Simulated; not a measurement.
Species: C3H11NOSi, net charge 0, singlet state. SMILES: CCN[SiH2]OC

Atoms: C1, C2, N3, Si4, O5, C6, H7, H8, H9, H10, H11, H12, H13, H14, H15, H16, H17. Bonds: C1-C2, C1-H7, C1-H8, C1-H9, C2-N3, C2-H10, C2-H11, N3-Si4, N3-H12, Si4-O5, Si4-H13, Si4-H14, O5-C6, C6-H15, C6-H16, C6-H17.

Optimised bond lengths (Å) and angles (degrees) at several levels: SVWN5/def2-TZVP with the program; PBE/def2-TZVP with the program; r2SCAN/def2-TZVP with the program; B3LYP-D3(BJ)/def2-TZVP with the program; PBE0/def2-TZVP with the program.

```json
[
 {"coordinate": "C1-C2", "SVWN5/def2-TZVP": "1.509", "PBE/def2-TZVP": "1.530", "r2SCAN/def2-TZVP": "1.524", "B3LYP-D3(BJ)/def2-TZVP": "1.526", "PBE0/def2-TZVP": "1.520"},
 {"coordinate": "C1-H7", "SVWN5/def2-TZVP": "1.104", "PBE/def2-TZVP": "1.100", "r2SCAN/def2-TZVP": "1.093", "B3LYP-D3(BJ)/def2-TZVP": "1.091", "PBE0/def2-TZVP": "1.093"},
 {"coordinate": "C1-H8", "SVWN5/def2-TZVP": "1.103", "PBE/def2-TZVP": "1.101", "r2SCAN/def2-TZVP": "1.094", "B3LYP-D3(BJ)/def2-TZVP": "1.093", "PBE0/def2-TZVP": "1.093"},
 {"coordinate": "C2-N3", "SVWN5/def2-TZVP": "1.440", "PBE/def2-TZVP": "1.460", "r2SCAN/def2-TZVP": "1.457", "B3LYP-D3(BJ)/def2-TZVP": "1.457", "PBE0/def2-TZVP": "1.449"},
 {"coordinate": "C2-H11", "SVWN5/def2-TZVP": "1.108", "PBE/def2-TZVP": "1.105", "r2SCAN/def2-TZVP": "1.098", "B3LYP-D3(BJ)/def2-TZVP": "1.095", "PBE0/def2-TZVP": "1.097"},
 {"coordinate": "N3-Si4", "SVWN5/def2-TZVP": "1.701", "PBE/def2-TZVP": "1.720", "r2SCAN/def2-TZVP": "1.708", "B3LYP-D3(BJ)/def2-TZVP": "1.709", "PBE0/def2-TZVP": "1.706"},
 {"coordinate": "N3-H12", "SVWN5/def2-TZVP": "1.020", "PBE/def2-TZVP": "1.018", "r2SCAN/def2-TZVP": "1.011", "B3LYP-D3(BJ)/def2-TZVP": "1.009", "PBE0/def2-TZVP": "1.009"},
 {"coordinate": "Si4-O5", "SVWN5/def2-TZVP": "1.646", "PBE/def2-TZVP": "1.666", "r2SCAN/def2-TZVP": "1.649", "B3LYP-D3(BJ)/def2-TZVP": "1.650", "PBE0/def2-TZVP": "1.646"},
 {"coordinate": "C2-C1-H7", "SVWN5/def2-TZVP": "110.7", "PBE/def2-TZVP": "111.1", "r2SCAN/def2-TZVP": "110.9", "B3LYP-D3(BJ)/def2-TZVP": "110.9", "PBE0/def2-TZVP": "111.0"},
 {"coordinate": "C2-C1-H9", "SVWN5/def2-TZVP": "111.0", "PBE/def2-TZVP": "111.0", "r2SCAN/def2-TZVP": "110.8", "B3LYP-D3(BJ)/def2-TZVP": "110.8", "PBE0/def2-TZVP": "110.9"}
]
```
